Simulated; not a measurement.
Consider the formal exchange of groups at a Ge–C bond: `F[C](F)(F)[Ge]([Cl])([Cl])[Cl]` + `C=C(F)S` → `[SH][Ge]([Cl])([Cl])[Cl]` + `C=C(F)C(F)(F)F`.

Computed with an electronic-structure code on PBE0-D4/def2-TZVP structures; ΔE is electronic, products minus reactants. CCSD(T)/CBS adds triple-zeta CCSD(T) − MP2 to the extrapolated MP2 energy (def2 sets, frozen cores). DFT in def2-TZVPP. B3LYP here is the variant with VWN-RPA as its local correlation; programs differ in this. For Ge outer-core shells are correlated without core-valence functions, which leaves a few kJ/mol of doubt a bond. Scalar relativity is left out up to krypton. One conformer a species, not always the lowest.

```
             level  ΔE (kJ/mol)  difference from CCSD(T)/CBS
            PBE-D4        -97.8                         17.7
            B97M-V       -113.4                          2.1
          B3LYP-D4       -105.5                         10.0
           ωB97M-V       -111.4                          4.1
            B2PLYP       -110.3                          5.2
          PBE-QIDH       -118.0                         -2.5
              BLYP        -95.6                         19.9
              PBE0       -110.4                          5.1
           r2SCAN0       -115.7                         -0.2
           LC-ωPBE       -110.4                          5.1
  CCSD(T)/def2-SVP       -124.3                         -8.8
     HF/def2-TZVPP       -130.9                        -15.4
   CCSD/def2-TZVPP       -117.3                         -1.8
CCSD(T)/def2-TZVPP       -114.5                          1.0
     HF/def2-QZVPP       -130.9                        -15.4
    CCSD/CBS(def2)       -118.3                         -2.8
       CCSD(T)/CBS       -115.5                            0
```

Task: What do rigid-rotor, harmonic-oscillator terms from PBE0-D4/def2-TZVP frequencies (298.15 K, 1 bar) make of the CCSD(T)/CBS value? (Estimate.)

Result: The calculation gave: ΔZPE = +3.7 kJ/mol, ΔH = -112.8 kJ/mol, ΔS = 1 J/(mol·K), ΔG = -113.1 kJ/mol. Modes under 50 cm⁻¹ make the entropy rough.

Largest T1 diagnostic among the species: 0.012.

At CCSD(T), def2-SVP lies −8.8 kJ/mol from the extrapolated value and def2-TZVPP +1.0 kJ/mol. From r2SCAN to r2SCAN0 (25 % exact exchange), in def2-TZVPP and without D4, ΔE moves by −8.7 kJ/mol. Leaving LDA and LC-ωPBE aside and taking each functional with its dispersion term where it has one, the values, not all of them listed here, spread over 24.0 kJ/mol, from BHLYP-D4 to BLYP-D4. LDA lies −5.0 kJ/mol from PBE without D4.

CCSD(T)/CBS has its own doubt, a few kJ/mol and more with outer-core shells, so smaller differences from it don't rank the levels.

Wall times of runs on species here (6 to 9 atoms): BLYP-D4/def2-TZVPP single point (4 runs), 1.4 to 11 s each on 2 to 4 threads, plus one NVIDIA H100 GPU for one of the runs; B3LYP-D4/def2-TZVPP single point (4 runs), 2.7 to 12 s each on 2 to 4 threads, plus one NVIDIA H100 GPU for one of the runs; wB97M-V/def2-TZVPP single point (4 runs), 7.5 to 15 s each on 2 to 4 threads, plus one NVIDIA H100 GPU for one of the runs; PBE0-D4/def2-TZVP vibrational analysis (4 runs), 66 s to 2.1 min each on 2 to 4 threads, plus one NVIDIA H100 GPU for one of the runs. They ran on various AMD EPYC and Arm Neoverse processors (where recorded). Some hosts and some GPUs were shared with other jobs. The program was a development build.
